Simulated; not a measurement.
Sn2+, configuration [Kr] 4d10 5s1 5p1 (not the ground configuration). All-electron calculation, scalar-relativistic Kohn-Sham, SCAN, spin-unpolarised, spherical densities, finite nucleus; meta-GGA in the generalised Kohn-Sham scheme; Fermi nuclear charge, rms radius 4.6519 fm. Program: a radial shooting solver on a logarithmic mesh with Libxc functionals.

Radial electron density D(r) = 4 pi r^2 rho(r):

r (bohr)  D(r) (e/bohr)
0.002754          8.668
0.003155          10.73
0.003644          13.35
0.004208          16.50
0.00486           20.21
0.005613          24.51
0.006482          29.38
0.007486          34.76
0.008645          40.49
0.009984          46.36
0.01153           52.03
0.01332           57.11
0.01538           61.15
0.01776           63.72
0.02051           64.55
0.02369           63.61
0.02736           61.30
0.03134           58.59
0.0362            56.30
0.04181           55.87
0.04828           58.30
0.05576           63.72
0.06439           71.12
0.07437           78.26
0.08589           82.37
0.09919           81.37
0.1146            75.21
0.1323            66.37
0.1528            59.12
0.1764            56.95
0.2038            60.36
0.2353            65.91
0.2718            67.86
0.3114            62.66
0.3596            50.20
0.4153            35.44
0.4796            24.49
0.5539            20.30
0.6397            21.35
0.7388            23.44
0.8532            23.09
0.9854            19.61
1.138             14.47
1.314             9.537
1.518             5.905
1.753             3.603
2.024             2.273
2.338             1.490
2.7              0.9664
3.093            0.5964
3.573            0.3130
4.126            0.1377
4.765           0.04928
5.503           0.01393
6.355          0.003011
7.34          0.0004796

D(r) has 4 maxima, at r = 0.0203, 0.0901, 0.263, 0.781 bohr, and minima at 0.0398, 0.172, 0.567 bohr, inside which lie 1.99, 11.14, 28.92 electrons.

Cost: the run behind this took 0.11 s on one thread (processor not recorded).
